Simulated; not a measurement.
Reactions of `C#[C][GeH2][Cl]`.

Gas-phase electronic energies from the program, PBE0-D4/def2-TZVP geometries. CCSD(T)/CBS adds triple-zeta CCSD(T) − MP2 to the extrapolated MP2 energy (def2 sets, frozen cores). This one scheme is used for every species. DFT in def2-TZVPP. B3LYP here is the variant with VWN-RPA as its local correlation; programs differ in this. For Ga, Ge outer-core shells are correlated without core-valence functions, which leaves a few kJ/mol of doubt a bond. Scalar relativity is left out up to krypton. Each species was taken in one conformer, which may not be the lowest.

| reaction | B3LYP-D4 (kcal/mol) | CCSD(T)/CBS(def2) (kcal/mol) |
| --- | --- | --- |
| `C#[C][GeH2][Cl]` + `[CH3][AlH][OH]` → `C#C[O][AlH][CH3]` + `[Cl][GeH3]` | 18.9 | 24.1 |
| `C#[C][GeH2][Cl]` + GeH₄ → `[Cl][GeH2][GeH3]` + `C#C` | -4.4 | -3.6 |
| `C#[C][GeH2][Cl]` + `[NH2][GaH2]` → `C#[C][GeH2][GaH][NH2]` + HCl | 6.7 | 6.0 |
| `C#[C][GeH2][Cl]` + `F[Si](F)(S)Cl` → `F[Si](F)(Cl)[S][GeH2][Cl]` + `C#C` | -10.4 | -9.0 |
| `C#[C][GeH2][Cl]` + H₂S → `[SH][GeH2][Cl]` + `C#C` | -8.5 | -7.6 |
| `C#[C][GeH2][Cl]` + NH₃ → `C#[C][GeH2][NH2]` + HCl | 16.7 | 15.7 |
| `C#[C][GeH2][Cl]` + NH₃ → `C#CN` + `[Cl][GeH3]` | 14.9 | 19.5 |
| `C#[C][GeH2][Cl]` + H–F → `[F][GeH2][Cl]` + `C#C` | -12.1 | -9.3 |
| `C#[C][GeH2][Cl]` + H₂ → `[Cl][GeH3]` + `C#C` | -1.2 | -0.3 |

Largest T1 diagnostic: 0.014, for `[NH2][GaH2]`.

Wall-clock times of runs on species here (2 to 11 atoms): PBE0-D4/def2-TZVPP single point (20 runs), 0.05 to 4.3 s each on 2 to 4 threads, plus one NVIDIA H100 GPU for 2 of the runs; PBE0-D4/def2-TZVP vibrational analysis (18 runs), 0.15 s to 3.7 min each on 2 to 4 threads. They ran on various AMD EPYC and Arm Neoverse processors (where recorded). Some hosts and some GPUs were shared, and the program was a development build.
